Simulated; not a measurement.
Values are calculated unless marked as measured or tabulated.
Species: Pd II. Configuration: [Ar] 3d9 4s2 4p6 4d10 (not the ground configuration).

Level of theory: scalar-relativistic Kohn-Sham, r2SCAN, spin-polarised, spherical densities, finite nucleus; open shells are filled with parallel spins first (spin-orbit coupling, left out, can overturn this in heavy ions); meta-GGA in the generalised Kohn-Sham scheme; Fermi nuclear charge, rms radius 4.5318 fm (a radial shooting solver on a logarithmic mesh with Libxc functionals).

Energy parts (eV):
total: -136978.614
kinetic: 142099.732
electron-nucleus: -329947.085
Hartree: 54756.268
exchange-correlation: -3887.529

Orbitals (lengths in bohr, moments of r in powers of bohr; r(max) is where P^2 peaks):
| orbital | occ. | eigenvalue (eV) | r(max) |
|---|---|---|---|
| 1s up | 1 | -24256.17 | 0.02066 |
| 1s down | 1 | -24256.17 | 0.02066 |
| 2s up | 1 | -3593.099 | 0.1167 |
| 2s down | 1 | -3590.429 | 0.1167 |
| 2p up | 3 | -3222.996 | 0.09343 |
| 2p down | 3 | -3221.021 | 0.09340 |
| 3s up | 1 | -678.6507 | 0.3398 |
| 3s down | 1 | -675.6477 | 0.3399 |
| 3p up | 3 | -556.1145 | 0.3329 |
| 3p down | 3 | -553.0128 | 0.3330 |
| 3d up | 5 | -363.6752 | 0.2803 |
| 3d down | 4 | -360.0549 | 0.2807 |
| 4s up | 1 | -102.8899 | 0.8390 |
| 4s down | 1 | -102.4804 | 0.8405 |
| 4p up | 3 | -67.0255 | 0.8919 |
| 4p down | 3 | -66.6785 | 0.8939 |
| 4d up | 5 | -16.0195 | 1.042 |
| 4d down | 5 | -15.8125 | 1.046 |

The highest occupied level is 4d down at -15.813 eV. The spin density at the nucleus is -0.362 e/bohr^3 (1s -0.051, 2s -6.255, 3s 4.084, 4s 1.859). The electron density at the nucleus is 1.36e+05 e/bohr^3 (large components only). The density falls to 0.001 e/bohr^3 at r = 3.55 bohr. Summed over all electrons, <r^2> = 35.16 bohr^2, which gives a Langevin (diamagnetic) susceptibility term of -27.8 x 10^-6 cm^3/mol.

The run behind this needed 0.19 s of wall time on one thread (processor not recorded).
